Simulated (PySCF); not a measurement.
CH₃BeI (SMILES [CH3][Be][I]), singlet, at a GFN2-xTB geometry (such geometries of metal compounds can be far from the true shape) (core potentials on I).

The PySCF input:
```python
from pyscf import gto, scf, dft

mol = gto.Mole()
mol.atom = '''
    Be   -1.014544   -0.476652    1.020160
    I     0.460636    0.216416   -0.463186
    C    -2.162131   -1.015810    2.174100
    H    -2.694522   -1.922111    1.884366
    H    -2.951318   -0.294936    2.389253
    H    -1.736925   -1.251517    3.150015
'''
mol.basis = 'def2-sv(p)'
mol.ecp = {'I': 'def2-sv(p)'}
mol.charge = 0
mol.spin = 0
mol.verbose = 4
mol.max_memory = 1800
mol.build()

mf = dft.RKS(mol)
mf.xc = 'pbe0'
mf = mf.density_fit(auxbasis='def2-universal-jkfit')
mf.kernel()
```

Task: Estimate the Mulliken (on the basis functions themselves) charges in atom order that DF-PBE0/def2-SV(P) (PySCF) returns for this input.

Result: Be1 0.38, I2 -0.22, C3 -0.65, H4 0.16, H5 0.16, H6 0.16

Task: Predict the number of basis functions from DF-PBE0/def2-SV(P).

Result: 55

Task: Predict the nuclear repulsion energy from DF-PBE0/def2-SV(P).

Result: 72.8710 Eh

Task: Predict the HOMO energy from DF-PBE0/def2-SV(P).

Result: -7.88 eV

Task: What is the computed HOMO-LUMO gap (DF-PBE0/def2-SV(P))?

Result: 7.45 eV
